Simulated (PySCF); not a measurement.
Caution: the restricted solution is unstable towards spin-unrestricted or complex orbitals, so a lower solution exists and this singlet may not be the ground state. This singlet is an excited state, 0.90 eV above the relaxed triplet at the level frozen-core fic-MRCISD+Q@CASSCF(2e,2o)/cc-pVTZ.

**CNS, SMILES `N#C[S+]` (excited singlet) (charge 1, multiplicity 1)**

All values below come from PBE-D3(BJ)/def2-TZVP // B3LYP-D3(BJ)/def2-TZVP (PySCF).

- HOMO = -14.72 eV
- LUMO = -15.37 eV
- HOMO–LUMO gap = -0.65 eV (not a physical gap: the closed-shell solution fills only one of two π orbitals that are equivalent by symmetry, and with PBE the empty one falls below the filled one, a non-aufbau occupation)
- total energy = -13342.70 eV
- cost = around 30 core-seconds (rough)

```xyz
3

N     -1.3281    -0.0013     0.0000
C     -0.1269     0.0013     0.0000
S      1.4550    -0.0001     0.0000
```
Charge +1, spin multiplicity 1.
